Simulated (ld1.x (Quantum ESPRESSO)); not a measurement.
# Np (Z = 93): TM semilocal pseudisation with LDA (PZ), scalar-relativistic reference atom.

* Element: neptunium
* Generator: ld1.x (Quantum ESPRESSO) 7.5
* Type: norm-conserving Troullier–Martins (semilocal form)
* Functional: LDA (PZ)
* Relativity: scalar-relativistic
* Frozen core: [Xe] 4f14
* Valence charge: 25
* Reference configuration: 5d10 5f4 6s2 6p6 6d1 7s2 7p0
* Partial waves: 6s (bound): rc 1.70 bohr; 6p (bound): rc 2.35 bohr; 5d (bound): rc 0.85 bohr; 5f (bound): rc 1.60 bohr
* Local potential: the f channel
* Core correction: none

Occupied shells without a wave of their own: 6d, 7s. They enter only through the test configuration that unscreens the potential.

Q: Estimate the cutoffs (Ry, on a coarse ladder) from which the occupation-weighted sum of valence levels, in a spherical-Bessel basis at the reference potential, stays within 10 and 1 mRy of its value at 400 Ry.

A: 160 Ry and 300 Ry.

Q: Which valence shell sets the plane-wave cutoff?

A: 5d: its level needs 160 Ry to come within 1 mRy, against 110 Ry for 5f.

Q: Tests: 5d10 5f4 6s2 6p6 6d1 7s1 7p0; 5d10 5f4 6s2 6p6 6d1 7s0 7p0; 5d10 5f4 6s2 6p6 6d0 7s0 7p0; 5d9 5f4 6s2 6p6 6d1 7s2 7p0; 5d10 5f4 6s1 6p6 6d1 7s2 7p0; 5d10 5f4 6s2 6p6 6d1.5 7s1.5 7p0; 5d10 5f4 6s2 6p5 6d1 7s2 7p0. Which has the largest error in its energy relative to the reference configuration, and how large is it?

A: 5d10 5f4 6s2 6p6 6d0 7s0 7p0, with -792 meV (all-electron minus pseudo) on +38.18 eV.

The calculation behind this took 2.8 s of wall time on one thread (processor not recorded).
